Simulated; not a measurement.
One change: `O=COC[SiH2]Cl` becomes `COCOC=O`.

PBE0-D4/def2-TZVP geometries, multiplicity 1. Each molecule was computed in one conformer, which needn't be the lowest.

| property | `O=COC[SiH2]Cl` |
| --- | --- |
| HOMO energy (ωB97M-V/def2-TZVPP) / eV | -10.72 |
| HOMO–LUMO gap (PBE0/def2-TZVPP) / eV | 8.29 |
| HOMO–LUMO gap (ωB97M-V/def2-TZVPP) / eV | 12.69 |
| HOMO energy (B3LYP/def2-TZVPP) / eV | -8.25 |
| size of the dipole moment (B3LYP/def2-TZVPP) / D | 1.23 |
| LUMO energy (PBE0/def2-TZVPP) / eV | -0.19 |

**Question.** Give the same properties after the change, and the shifts. (Best estimate.)

**Answer.** The calculation gave: 
```
                                        property  `COCOC=O`  shift
           HOMO energy (ωB97M-V/def2-TZVPP) / eV     -10.53   0.19
            HOMO–LUMO gap (PBE0/def2-TZVPP) / eV       8.11  -0.18
         HOMO–LUMO gap (ωB97M-V/def2-TZVPP) / eV      12.83   0.14
             HOMO energy (B3LYP/def2-TZVPP) / eV      -7.88   0.37
size of the dipole moment (B3LYP/def2-TZVPP) / D       2.16   0.93
              LUMO energy (PBE0/def2-TZVPP) / eV      -0.01   0.18
```

With PBE0 the HOMO rises by 0.36 eV and the LUMO rises by 0.18 eV, so the gap narrows by about 0.18 eV. PBE moves the HOMO by 0.41 eV and ωB97M-V by 0.19 eV. The zero-point energy changes by 64.2 kJ/mol with +3 modes. Dipoles are sizes alone; their direction can turn.

B3LYP here is the variant with VWN-RPA as its local correlation; programs differ in this.

Positive LUMOs are unbound, so they and the gaps depend on the basis.

Wall-clock times of runs on species here (11 to 12 atoms): PBE0-D4/def2-TZVPP single point (2 runs), 3.5 to 4.4 s each; B97M-V/def2-TZVPP single point (2 runs), 7.5 to 18 s each; wB97M-V/def2-TZVPP single point (2 runs), 11 to 16 s each; PBE0-D4/def2-TZVP relaxation (2 runs), 37 to 46 s each; PBE0-D4/def2-TZVP vibrational analysis (2 runs), 3.2 to 4.7 min each. They ran on 4 threads of Arm Neoverse V1 (where recorded). Some hosts were shared with other jobs. The program was a development build.
